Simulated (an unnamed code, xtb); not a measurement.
Final energies of Si(OAc)4 (drawn as CC(=O)O[Si](OC(C)=O)(OC(C)=O)OC(C)=O), multiplicity 1 in kcal/mol relative to the start "torsions set: C1-C2-O4-Si5 = 120 deg, C2-O4-Si5-O6 = 120 deg", each level at its own relaxed geometry (xtb for GFN2-xTB, else the unnamed code in def2-SVP; the unnamed code runs restricted). A few starts can't show that the lowest structure is among them.

PBE started from a stationary point reached with GFN2-xTB; PBE0 started from a stationary point reached with GFN2-xTB, and so inherits that basin.

The structure taken as zero, at PBE0/def2-SVP:

```xyz
29

C     -0.4290    -3.9249    -0.2940
C      0.1694    -2.6551     0.2181
O      1.1311    -2.5608     0.9296
O     -0.5042    -1.5688    -0.2289
Si     0.0001     0.0000     0.0004
O      1.6398     0.2292    -0.1637
C      2.3985    -0.3743    -1.1090
C      3.8549    -0.1186    -0.8944
O      1.9163    -1.0336    -1.9883
O     -0.2647     0.5271     1.5561
C     -1.4787     0.8809     2.0403
C     -1.3752     1.4828     3.4040
O     -2.4877     0.7208     1.4106
O     -0.8704     0.8124    -1.1615
C     -1.0889     2.1487    -1.1493
C     -2.0509     2.5606    -2.2158
O     -0.5597     2.8740    -0.3530
H     -0.3088    -3.9525    -1.3876
H      0.0728    -4.7857     0.1610
H     -1.5079    -3.9454    -0.0850
H      4.4347    -0.5335    -1.7259
H      4.0377     0.9602    -0.7897
H      4.1581    -0.5933     0.0511
H     -2.3760     1.6666     3.8094
H     -0.8001     0.8207     4.0666
H     -0.8191     2.4295     3.3275
H     -3.0323     2.1152    -1.9931
H     -2.1319     3.6525    -2.2458
H     -1.7279     2.1653    -3.1892
```
Charge 0, spin multiplicity 1.

```
start                                                                                                                                                   ends at PBE0 as  GFN2-xTB  PBE  PBE0
------------------------------------------------------------  ---------------------------------------------------------------------------------------------------------  --------  ---  ----
torsions set: C1-C2-O4-Si5 = 120 deg, C2-O4-Si5-O6 = 120 deg                                                                                            same bonds (D2)       0.0  0.0   0.0
reference geometry (rough xTB geometry)                       same bonds (C1); against the zero: another conformation, C–O–Si–O torsions 37/41/61/63/86° against 40/76°       1.6  1.3   1.3
```
